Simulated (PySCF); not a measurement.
H$_{9}$Si$_{4}$, charge +1, singlet, geometry from GFN2-xTB (a state made from the parent by changing its charge), with bond 5-1 at 1.5 times its length.

PySCF was given this input:
```python
from pyscf import gto, scf

mol = gto.M(
    atom='''
Si   -0.680830    2.288759   -0.024943
Si   -0.003416   -0.000276    0.006874
Si    2.289218   -0.559697    0.367012
Si   -1.607299   -1.730174   -0.345911
H     0.260424    3.207357   -1.782421
H    -0.211639    2.904555    1.216911
H    -2.140147    2.360888   -0.120085
H     3.100395    0.266492   -0.527761
H     2.488317   -1.981716    0.080275
H     2.574583   -0.265894    1.771849
H    -1.136565   -2.952002    0.308225
H    -1.700609   -1.908649   -1.795055
H    -2.888426   -1.305401    0.219791
''',
    basis='6-31g',
    charge=1,
    spin=0,
    verbose=3,
)

mf = scf.RHF(mol)
mf.kernel()
mo_i, mo_e, stable_i, stable_e = mf.stability(internal=True, external=True, return_status=True, nroots=6, tol=1e-6)
print('internally stable:', stable_i, ' externally stable:', stable_e)
if not stable_e:
    umf = mf.to_uhf() if not hasattr(mf, 'xc') else mf.to_uks()
    umf.scf_summary = {}
    umf.kernel(umf.make_rdm1(mo_e, umf.mo_occ))
```

The energies, orbital levels and charges asked for below are those of the first, restricted (RHF) solution. It is unstable towards UHF, so it isn't the lowest HF state at this stretched geometry.

Question: Give the nuclear repulsion energy at the level HF/6-31G (PySCF).

Answer: 303.1431 Eh

Question: Estimate the Mulliken (on the basis functions themselves) charges in atom order that HF/6-31G returns for this input.

Answer: Si1 0.49, Si2 0.07, Si3 0.64, Si4 0.64, H5 0.01, H6 -0.10, H7 -0.11, H8 -0.10, H9 -0.11, H10 -0.10, H11 -0.11, H12 -0.10, H13 -0.11

Question: What is the computed HOMO energy (HF/6-31G)?

Answer: -14.58 eV

Question: What number of basis functions does HF/6-31G give?

Answer: 70

Question: Give the total energy at the level HF/6-31G.

Answer: -1160.378706 Ha (RHF). The UHF solution reached after the stability check lies lower, at -1160.382824 Ha, with ⟨S²⟩ = 0.35.

Question: Give the HOMO-LUMO gap at the level HF/6-31G.

Answer: 8.79 eV
